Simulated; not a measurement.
Nd+, 59 electrons, occupied as [Xe] 4f4 6s1 (the NIST ground configuration).

Method: Dirac Kohn-Sham, revPBE, spin-unpolarised, spherical densities, finite nucleus; open shells are shared between the two j in proportion to 2j + 1; Fermi nuclear charge, rms radius 4.9123 fm; computed with a radial shooting solver on a logarithmic mesh with Libxc functionals.

Energy parts (Ry):
part                       energy
total                 -19258.8305
kinetic                20767.2168
electron-nucleus      -47028.1989
Hartree                 7448.6474
exchange-correlation    -446.4959

Orbitals (lengths in bohr, moments of r in powers of bohr; <r^-3> diverges for s and p1/2):
| orbital | occ. | eigenvalue (Ry) | <r^-3> | <1/r> | small-component weight |
|---|---|---|---|---|---|
| 1s1/2 | 2 | -3187.244 | - | 66.05 | 4.95e-02 |
| 2s1/2 | 2 | -515.6608 | - | 15.63 | 1.08e-02 |
| 2p1/2 | 2 | -487.8562 | - | 15.61 | 1.09e-02 |
| 2p3/2 | 4 | -449.6353 | 7950 | 14.03 | 1.02e-02 |
| 3s1/2 | 2 | -112.2130 | - | 5.665 | 3.36e-03 |
| 3p1/2 | 2 | -100.3412 | - | 5.578 | 3.30e-03 |
| 3p3/2 | 4 | -92.71017 | 1633 | 5.182 | 3.10e-03 |
| 3d3/2 | 4 | -72.04672 | 270.2 | 5.052 | 2.98e-03 |
| 3d5/2 | 6 | -70.39723 | 243.9 | 4.952 | 2.93e-03 |
| 4s1/2 | 2 | -22.66229 | - | 2.352 | 1.04e-03 |
| 4p1/2 | 2 | -18.18162 | - | 2.246 | 9.73e-04 |
| 4p3/2 | 4 | -16.52872 | 354.7 | 2.115 | 9.08e-04 |
| 4d3/2 | 4 | -9.16767 | 48.92 | 1.894 | 7.55e-04 |
| 4d5/2 | 6 | -8.87564 | 43.67 | 1.861 | 7.37e-04 |
| 5s1/2 | 2 | -3.40560 | - | 0.9007 | 2.19e-04 |
| 5p1/2 | 2 | -2.21413 | - | 0.7901 | 1.72e-04 |
| 5p3/2 | 4 | -1.99201 | 47.09 | 0.7438 | 1.56e-04 |
| 6s1/2 | 1 | -0.59372 | - | 0.3112 | 3.03e-05 |
| 4f5/2 | 1.71429 | -0.57466 | 4.981 | 1.256 | 3.72e-04 |
| 4f7/2 | 2.28571 | -0.54489 | 4.805 | 1.240 | 3.64e-04 |

The highest occupied level is 4f7/2 at -7.414 eV. The electron density at the nucleus is 4.539e+05 e/bohr^3. For comparison, the ionisation energy in NIST's Atomic Spectra Database is 10.78 eV (semi-empirical). In exact Kohn-Sham theory the highest level is minus the ionisation energy, but local and semilocal functionals leave it too shallow, through self-interaction and a potential that decays too fast; potentials with the right tail come closer. The density falls to 0.001 e/bohr^3 at r = 4.60 bohr. Summed over all electrons, <r^2> = 61.21 bohr^2, which gives a Langevin (diamagnetic) susceptibility term of -48.5 x 10^-6 cm^3/mol.

Beside tabulated values, note that spin-unpolarised runs miss the spin-polarisation part of the exchange energy of open shells.

Time and hardware: the run behind this took 0.14 s on one thread (processor not recorded).
